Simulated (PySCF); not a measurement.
# Löwdin shares of the frontier orbitals

C8H10N2Si.
Geometry (PBE0-D3(BJ)/def2-SVP, Å), atoms numbered from 1 in this order:
```
atom  x, y, z in Å
C1     2.7229   -1.7697    0.4978
C2     2.5393   -0.4498    0.3091
C3     3.6688    0.5431    0.2973
C4     1.2325    0.0843    0.1072
C5     0.1379    0.5916   -0.0704
C6    -1.1757    1.0833   -0.2640
N7    -1.5399    2.3266   -0.5073
C8    -2.8950    2.2935   -0.6147
C9    -3.3644    1.0119   -0.4350
N10   -2.2593    0.2249   -0.2079
Si11  -2.1852   -1.5333    0.0942
H12    3.7253   -2.1753    0.6537
H13    1.8826   -2.4672    0.5006
H14    4.6339    0.0421    0.4531
H15    3.5299    1.2984    1.0865
H16    3.7006    1.0834   -0.6615
H17   -3.4758    3.1926   -0.8172
H18   -4.3720    0.6024   -0.4485
H19   -1.5826   -1.7871    1.4297
H20   -3.6026   -1.9858    0.0554
H21   -1.3877   -2.1905   -0.9751
```

Method used: TDDFT CAM-B3LYP/def2-SVPD, vertical, gas phase, core orbitals frozen in the response in PySCF 2.14.0, density-fitted response routines.

Frontier orbitals with the atoms that hold most of them (Löwdin shares over 4%, at most four atoms; ? is withheld):

| orbital | ε (eV) | atoms |
| --- | --- | --- |
| HOMO-3 | -9.56 | C5 38%, C4 36%, C6 5%, C2 4% |
| HOMO-2 | -9.41 | N7 66%, C8 10%, C6 8%, C9 4% |
| HOMO-1 | -9.07 | ? |
| HOMO | -7.35 | ? |
| LUMO | -0.40 | C1 18%, C2 13%, C5 13%, C4 12% |
| LUMO+1 | 0.90 | Si11 39%, H19 12%, H21 12%, H20 11% |
| LUMO+2 | 0.97 | Si11 40%, H20 8%, H21 8%, H19 8% |

**Question.** Which atoms hold the HOMO, and with what shares?

**Answer.** C9 (bonded to C, N and H) 17%; C4 (bonded to 2 C) 14%; C8 (bonded to C, N and H) 12%; C5 (bonded to 2 C) 11%.

**Question.** Which atoms hold the HOMO-1, and with what shares?

**Answer.** C1 (bonded to C and 2 H) 19%; C2 (bonded to 3 C) 17%; C8 (bonded to C, N and H) 13%; C6 (bonded to C and 2 N) 9%.

**Question.** The HOMO–LUMO gap is 6.96 eV. Where does the response calculation put the lowest singlet, and from which orbitals?

**Answer.** S1 is at 4.46 eV (f = 0.567), 2.49 eV below the gap, made of HOMO→LUMO (92%). Without the coupling terms of the response equations the lowest excitation would equal the gap.

**Question.** One configuration dominates each of S1, S4 and S6. Which, and how do the shares of the two leading atoms of either orbital change from the occupied to the empty one?

**Answer.** 
- S1 (4.46 eV, f 0.567), HOMO→LUMO (92%): C9 17% → at most 13%, C4 14% → 12%, C1 at most 12% → 18%, C2 at most 12% → 13%
- S4 (5.72 eV, f 0.0014), HOMO-2→LUMO (82%): N7 66% → at most 13%, C8 10% → at most 13%, C1 at most 4% → 18%, C2 at most 4% → 13%
- S6 (6.14 eV, f 0.084), HOMO-1→LUMO (81%): C1 19% → 18%, C2 17% → 13%

The TDDFT CAM-B3LYP/def2-SVPD run behind this (21 atoms in its input) took 2 min on one thread of Arm Neoverse V2, with a peak memory of 1.6 GiB. The host was shared with other jobs, which can slow a run.
